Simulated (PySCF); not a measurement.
Several orderings of computed values.

All species are isolated and taken at one optimised geometry, non-relativistic unless stated; the electronic structure was computed with PySCF and density fitting.

The conformers computed, where there is a choice (atom-mapped SMILES and torsion angles):
- `[O:1]=[CH:2][CH2:3][O:4][Si@@H:5]([SiH3:6])[SiH2:7][SiH3:8]`: O1–C2–C3–O4 8°, C2–C3–O4–Si5 -66°, C3–O4–Si5–Si6 19°, O4–Si5–Si7–Si8 -5°
- `[CH3:1][SiH2:2]/[CH:3]=[C:4](\[SiH3:5])[CH:6]([F:7])[F:8]`: C1–Si2–C3–C4 -129°, C3–C4–C6–F7 -123°
- `[F:1][CH:2][S:3][CH2:4][F:5]`: F1–C2–S3–C4 41°, C2–S3–C4–F5 -92°
- `[O:1]=[S:2](=[O:3])([O-:4])[c:5]1[cH:6][cH:7][o:8][cH:9]1`: O1–S2–C5–C6 -157°
- `[F:1][Si@H:2]([C:3]#[C:4][SiH3:5])[N:6]([SiH3:7])[SiH3:8]`: F1–Si2–N6–Si7 44°
- `[CH3:1][C@@H:2]1[C@H:3]([CH3:4])[P@@H+:5]1[n:6]1[cH:7][cH:8][cH:9][cH:10]1`: C3–P5–N6–C7 64°
- `[O:1]=[C:2]([OH:3])[c:4]1[cH:5][cH:6][s:7][cH:8]1`: O1–C2–C4–C5 0°, H–O3–C2–O1 0°
- `[CH3:1][O:2][C:3](=[O:4])[c:5]1[cH:6][o:7][c:8]([CH3:9])[p:10]1`: C1–O2–C3–O4 -1°, O2–C3–C5–C6 180°
- `[F:1][c:2]1[cH:3][cH:4][c:5]([P:6]2[CH:7]=[CH:8]2)[cH:9][cH:10]1`: C4–C5–P6–C7 39°
- `[N:1]#[C:2][CH2:3][Si@@H:4]([F:5])[SiH2:6][SiH2:7][SiH3:8]`: C2–C3–Si4–F5 -82°, C3–Si4–Si6–Si7 -68°, Si4–Si6–Si7–Si8 -144°

The conformers of `C=C[C@@H](C)OC(=S)CCC` and `C[S@@](=O)[C@H]1[C@@H]2CCCC[C@@H]21` aren't listed.

Question: Rank by smallest rotational constant, lowest first (GFN2-xTB).
A. `F[CH]SCF` [radical]
B. `[Si@@H](N([SiH3])[SiH3])(F)C#C[SiH3]`
C. `O=S(=O)([O-])c1ccoc1`
D. `C[C@@H]1[C@H](C)[P@@H+]1n1cccc1`
E. `C[SiH2]/C=C(\[SiH3])C(F)F`
F. `O=CCO[Si@@H]([SiH3])[SiH2][SiH3]`

Answer: B (0.431 GHz), F (0.527 GHz), E (0.608 GHz), D (0.768 GHz), C (0.933 GHz), A (2.217 GHz).

Question: Rank by HOMO energy, lowest first (PBE0/pcSseg-1 at GFN2-xTB geometries).
A. `Fc1ccc(P2C=C2)cc1`
B. `c1sccc1C(O)=O`
C. `[Si@H](N([SiH3])[SiH3])(C#C[SiH3])F`
D. `C=C[C@@H](C)OC(=S)CCC`
E. `C[C@@H]1[C@H](C)[P@@H+]1n1cccc1`
F. `COC(=O)c1pc(C)oc1`
G. `C[SiH2]/C=C(\[SiH3])C(F)F`
H. `O=CCO[Si@@H]([SiH3])[SiH2][SiH3]`

Answer: E (-10.59 eV), G (-8.28 eV), C (-7.77 eV), H (-7.59 eV), B (-7.43 eV), A (-6.97 eV), F (-6.79 eV), D (-6.43 eV).

Question: Rank by HOMO–LUMO gap, highest first (PBE0/pcSseg-1 at GFN2-xTB geometries).
A. `C=C[C@@H](C)OC(=S)CCC`
B. `C[SiH2]/C=C(\[SiH3])C(F)F`
C. `[SiH3][Si@H](OCC=O)[SiH2][SiH3]`
D. `C[S@@](=O)[C@H]1[C@@H]2CCCC[C@@H]21`
E. `COC(=O)C1=COC(C)=P1`
F. `FC1=CC=C(P2C=C2)C=C1`
G. `C[C@@H]1[C@H](C)[P@@H+]1n1cccc1`
H. `F[Si@H](C#C[SiH3])N([SiH3])[SiH3]`

Answer: D (7.18 eV), B (7.01 eV), H (6.88 eV), C (6.31 eV), F (6.12 eV), E (5.65 eV), G (5.52 eV), A (5.23 eV).

Question: Rank by dipole moment, highest first (PBE0/pcSseg-1 at GFN2-xTB geometries).
A. `N#CC[Si@@H](F)[SiH2][SiH2][SiH3]`
B. `Fc1ccc(P2C=C2)cc1`
C. `O=CCO[Si@@H]([SiH3])[SiH2][SiH3]`
D. `C[SiH2]/C=C(\[SiH3])C(F)F`

Answer: A (3.26 D), C (2.85 D), D (2.68 D), B (1.69 D).

Cost: 12 timed runs behind this (inputs of 8 to 24 atoms) needed 20 s to 2.4 min of wall time each (median 39 s), on one thread of various AMD EPYC, Arm Neoverse and Intel Xeon processors (where recorded). Some hosts were shared with other jobs.
